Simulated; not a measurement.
# Nudged elastic band run: CH5AlCl2

Input:

```yaml
crystal:
  periodic: [false, false, false]
  atoms:
    - { symbol: Al, position_ang: [0.051886, 0.222086, 0.323445] }
    - { symbol: C, position_ang: [0.044176, 0.446889, 2.251806] }
    - { symbol: H, position_ang: [-0.878152, 0.070913, 2.70021] }
    - { symbol: H, position_ang: [0.891713, -0.059426, 2.719901] }
    - { symbol: H, position_ang: [0.1216, 1.509082, 2.50556] }
    - { symbol: Cl, position_ang: [1.845955, 0.063952, -0.762619] }
    - { symbol: Cl, position_ang: [-1.728098, 0.191648, -0.798758] }
    - { symbol: H, position_ang: [-0.723121, -2.737066, 0.532316] }
    - { symbol: H, position_ang: [-0.05416, -2.851778, 0.843839] }
basis:
  gaussian: { orbitals: def2-SVP }
hamiltonian:
  xc: hf
neb:
  order_check: false
  images: 5
  f_tol: 0.05
  max_iterations: 60
  final_atoms:
    - { symbol: Al, position_ang: [-0.22128807, -0.68197604, -0.80056262] }
    - { symbol: C, position_ang: [0.09325954, -0.19930734, 2.73580665] }
    - { symbol: H, position_ang: [-0.82357689, 0.24532205, 2.34639322] }
    - { symbol: H, position_ang: [0.21153718, 0.09050597, 3.77946051] }
    - { symbol: H, position_ang: [0.95312942, 0.16093491, 2.16996459] }
    - { symbol: Cl, position_ang: [1.55630012, 0.36169287, -1.18307685] }
    - { symbol: Cl, position_ang: [-2.02930238, 0.37531534, -0.88926535] }
    - { symbol: H, position_ang: [-0.20326571, -2.20932565, -0.51509088] }
    - { symbol: H, position_ang: [0.03500579, -1.28686212, 2.67207072] }
  initial_path:
    images:
      - { positions_ang: [[0.051886, 0.222086, 0.323445], [0.044176, 0.446889, 2.251806], [-0.878152, 0.070913, 2.70021], [0.891713, -0.059426, 2.719901], [0.1216, 1.509082, 2.50556], [1.845955, 0.063952, -0.762619], [-1.728098, 0.191648, -0.798758], [-0.723121, -2.737066, 0.532316], [-0.05416, -2.851778, 0.843839]] }
      - { positions_ang: [[0.03357243, 0.13287167, 0.21128774], [0.02955476, 0.31341618, 2.26958561], [-0.91793799, -0.03662676, 2.69654781], [0.85156677, -0.25507003, 2.71404114], [0.15732854, 1.36657664, 2.54854455], [1.87280659, 0.01523002, -0.88516385], [-1.79735052, 0.09531284, -0.90718618], [-0.55989327, -2.4149894, 0.56913104], [-0.09784829, -2.36042116, 1.09891214]] }
      - { positions_ang: [[0.01525886, 0.04365735, 0.09913048], [0.01493352, 0.17994336, 2.28736522], [-0.95772399, -0.14416652, 2.69288563], [0.81142053, -0.45071407, 2.70818128], [0.19305708, 1.22407128, 2.5915291], [1.89965817, -0.03349196, -1.0077087], [-1.86660304, -0.00102233, -1.01561437], [-0.39666555, -2.09291279, 0.60594607], [-0.14153659, -1.86906432, 1.35398529]] }
      - { positions_ang: [[-0.00305471, -0.04555698, -0.01302678], [0.00031228, 0.04647055, 2.30514483], [-0.99750998, -0.25170628, 2.68922344], [0.7712743, -0.6463581, 2.70232141], [0.22878561, 1.08156593, 2.63451366], [1.92650976, -0.08221395, -1.13025355], [-1.93585556, -0.09735749, -1.12404255], [-0.23343782, -1.77083619, 0.64276111], [-0.18522488, -1.37770749, 1.60905843]] }
      - { positions_ang: [[-0.07579917, -0.25769666, -0.27553873], [0.0312947, -0.03545542, 2.44869877], [-0.93953228, -0.08603017, 2.5749467], [0.58469526, -0.40073675, 3.06136778], [0.47023355, 0.77468892, 2.47966397], [1.80310655, 0.06575499, -1.14786131], [-1.9670045, 0.06020012, -1.04578348], [-0.22338045, -1.91699934, 0.25681045], [-0.11181466, -1.3474257, 1.96339586]] }
      - { positions_ang: [[-0.14854362, -0.46983635, -0.53805067], [0.06227712, -0.11738138, 2.59225271], [-0.88155458, 0.07964594, 2.46066996], [0.39811622, -0.15511539, 3.42041414], [0.71168148, 0.46781192, 2.32481428], [1.67970333, 0.21372393, -1.16546908], [-1.99815344, 0.21775773, -0.96752441], [-0.21332308, -2.06316249, -0.12914022], [-0.03840443, -1.31714391, 2.31773329]] }
      - { positions_ang: [[-0.22128807, -0.68197604, -0.80056262], [0.09325954, -0.19930734, 2.73580665], [-0.82357689, 0.24532205, 2.34639322], [0.21153718, 0.09050597, 3.77946051], [0.95312942, 0.16093491, 2.16996459], [1.55630012, 0.36169287, -1.18307685], [-2.02930238, 0.37531534, -0.88926535], [-0.20326571, -2.20932565, -0.51509088], [0.03500579, -1.28686212, 2.67207072]] }
```

Launched with:

```bash
$ dft run input.yaml --threads 1 --pin off --max-ram 2048MiB --backend cpu --events-out ev --progress --plain --runs-dir out
```

Output, in part (warnings, iteration lines, the closing report on the highest movable image, with atoms numbered from 0):

```
NEB end point (image 0): max|allowed force component| = 2.368e-2 eV/Å (the criterion of neb.relax_end_points is 1.000e-2)
NEB end point (image 6): max|allowed force component| = 2.212e-2 eV/Å (the criterion of neb.relax_end_points is 1.000e-2)
NEB iter   1: max|band force component| = 1.084e1 eV/Å  barrier→ = 5.5931 eV  barrier← = 6.0862 eV  Δτ_max = 0.2000 Å  (226 SCF iters)
NEB iter   2: max|band force component| = 4.279e0 eV/Å  barrier→ = 2.5496 eV  barrier← = 3.0427 eV  Δτ_max = 0.2000 Å  (148 SCF iters)
NEB iter   3: max|band force component| = 2.023e0 eV/Å  barrier→ = 1.7785 eV  barrier← = 2.2716 eV  Δτ_max = 0.2000 Å  (140 SCF iters)
NEB iter   4: max|band force component| = 1.894e0 eV/Å  barrier→ = 2.2297 eV  barrier← = 2.7228 eV  Δτ_max = 0.1998 Å  (155 SCF iters)
NEB iter   5: max|band force component| = 2.272e0 eV/Å  barrier→ = 1.8468 eV  barrier← = 2.3399 eV  Δτ_max = 0.0998 Å  (160 SCF iters)
NEB iter   6: max|band force component| = 7.847e-1 eV/Å  barrier→ = 1.5107 eV  barrier← = 2.0037 eV  Δτ_max = 0.2000 Å  (147 SCF iters)
NEB iter   7: max|band force component| = 3.396e0 eV/Å  barrier→ = 1.7723 eV  barrier← = 2.2654 eV  Δτ_max = 0.0964 Å  (155 SCF iters)
NEB iter   8: max|band force component| = 7.915e-1 eV/Å  barrier→ = 1.2026 eV  barrier← = 1.6956 eV  Δτ_max = 0.1934 Å  (155 SCF iters)
NEB iter   9: max|band force component| = 2.362e0 eV/Å  barrier→ = 0.8417 eV  barrier← = 1.3347 eV  CI = image 3  Δτ_max = 0.1933 Å  (156 SCF iters)
NEB iter  10: max|band force component| = 1.786e0 eV/Å  barrier→ = 1.2597 eV  barrier← = 1.7527 eV  CI = image 3  Δτ_max = 0.1897 Å  (148 SCF iters)
NEB iter  11: max|band force component| = 1.822e0 eV/Å  barrier→ = 2.0114 eV  barrier← = 2.5045 eV  CI = image 3  Δτ_max = 0.1947 Å  (144 SCF iters)
NEB iter  12: max|band force component| = 2.293e0 eV/Å  barrier→ = 2.0127 eV  barrier← = 2.5058 eV  CI = image 3  Δτ_max = 0.0949 Å  (146 SCF iters)
NEB iter  13: max|band force component| = 1.252e0 eV/Å  barrier→ = 1.9298 eV  barrier← = 2.4229 eV  CI = image 3  Δτ_max = 0.0629 Å  (141 SCF iters)
NEB iter  14: max|band force component| = 5.592e-1 eV/Å  barrier→ = 1.9057 eV  barrier← = 2.3988 eV  CI = image 3  Δτ_max = 0.0656 Å  (139 SCF iters)
NEB iter  15: max|band force component| = 4.000e-1 eV/Å  barrier→ = 1.8865 eV  barrier← = 2.3795 eV  CI = image 3  Δτ_max = 0.0323 Å  (136 SCF iters)
NEB iter  16: max|band force component| = 1.632e-1 eV/Å  barrier→ = 1.8950 eV  barrier← = 2.3880 eV  CI = image 3  Δτ_max = 0.0151 Å  (143 SCF iters)
NEB iter  17: max|band force component| = 7.400e-2 eV/Å  barrier→ = 1.8940 eV  barrier← = 2.3871 eV  CI = image 3  Δτ_max = 0.0214 Å  (111 SCF iters)
NEB iter  18: max|band force component| = 4.522e-2 eV/Å  barrier→ = 1.8941 eV  barrier← = 2.3872 eV  CI = image 3  Δτ_max = 0.0000 Å  (281 SCF iters)
Total energy: -32690.74882580 eV, -1201.3628607627 hartree
Atom 0 at    -0.061077    -0.383571     0.101647 Å, force    -0.021893     0.002560     0.014369 eV/Å
Atom 1 at    -0.051193    -0.071482     2.185937 Å, force     0.014841    -0.035195     0.005385 eV/Å
Atom 2 at    -1.049013     0.027600     2.615638 Å, force     0.008524    -0.003804    -0.022860 eV/Å
Atom 3 at     0.612603    -0.546714     2.911774 Å, force    -0.002669     0.010245    -0.013444 eV/Å
Atom 4 at     0.361860     0.932191     2.025299 Å, force     0.010254     0.036571     0.023158 eV/Å
Atom 5 at     1.772207     0.113689    -0.794568 Å, force     0.006291    -0.006682    -0.006364 eV/Å
Atom 6 at    -1.890377     0.171692    -0.764767 Å, force    -0.006075     0.003953    -0.005908 eV/Å
Atom 7 at    -0.075988    -2.030614     0.613084 Å, force     0.035955    -0.014190    -0.010639 eV/Å
Atom 8 at    -0.047224    -1.356491     1.421656 Å, force    -0.045226     0.006541     0.016302 eV/Å
Dipole moment:     0.014721    -0.152568     0.580543 e Å
```

The run converged. Neighbouring images differ by up to 2.2 eV, so the band resolves the path poorly. A vibrational analysis at the climbing image gives one clearly imaginary mode, 1841i cm⁻¹: a first-order saddle point. The orbitals stay closed-shell, which can raise the energy where a bond breaks towards radicals; this wasn't checked here.

Final band (atoms are numbered from 1 in the order of the input):

| image | path coordinate (Å) | energy (eV) | Al1–C2 (Å) | H8–H9 (Å) | Al1–H8 (Å) |
| --- | --- | --- | --- | --- | --- |
| 0 | 0.00 | 0.00 | 1.94 | 0.75 | 3.07 |
| 1 | 0.82 | 0.03 | 1.94 | 0.75 | 2.61 |
| 2 | 1.65 | 0.32 | 1.95 | 0.75 | 2.13 |
| 3 | 2.47 | 1.89 | 2.11 | 1.05 | 1.72 |
| 4 | 3.52 | -0.29 | 2.76 | 2.08 | 1.55 |
| 5 | 4.56 | -0.48 | 3.40 | 2.85 | 1.55 |
| 6 | 5.60 | -0.49 | 3.58 | 3.33 | 1.55 |

Time of the run: 2.1 min on 1 thread of Arm Neoverse V2, on a shared host, peak memory 0.18 GiB.
